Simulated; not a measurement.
Starting geometry of a relaxation: GeH3O4 (intended: SMILES [O][Ge]([OH])([OH])[OH]), reference geometry (rough xTB geometry).

```xyz
8

O     -1.6531     0.8045     0.2004
Ge    -0.1364     0.1346     0.2139
O     -0.5776    -0.8507    -1.2074
O      1.2255     1.0855    -0.2095
O      0.3048    -0.8673     1.5158
H     -1.5018    -1.0947    -1.2926
H      1.0948     1.7227    -0.9108
H      1.2437    -0.9346     1.6901
```
Charge 0, spin multiplicity 2.

### Question
What does the optimisation end at, by PBE0/def2-TZVP, unrestricted?

### Answer
After 16 energy evaluations the energy has fallen by 42.2 kJ/mol and the intended bonds are there. The end point (C1): minimum.

Final geometry:
Bonds (Å): O1–Ge2 1.787, Ge2–O3 1.757, Ge2–O4 1.751, Ge2–O5 1.748, O3–H6 0.961, O4–H7 0.961, O5–H8 0.962; angles (°): O1–Ge2–O3 104.3, O1–Ge2–O4 116.8, O1–Ge2–O5 105.5, O3–Ge2–O4 106.9, O3–Ge2–O5 117.1, O4–Ge2–O5 106.7, Ge2–O3–H6 113.0, Ge2–O4–H7 112.9, Ge2–O5–H8 111.6.

At the end point <S²> = 0.75. Bonds are judged by distance (1.2 times the sum of covalent radii, 1.32 for bridging hydrogen, 1.5 where pieces are held stiffly; atoms across a flat four-ring of two O, N, S or halogen bridges, and doubly bridged s-block atoms, are not joined).
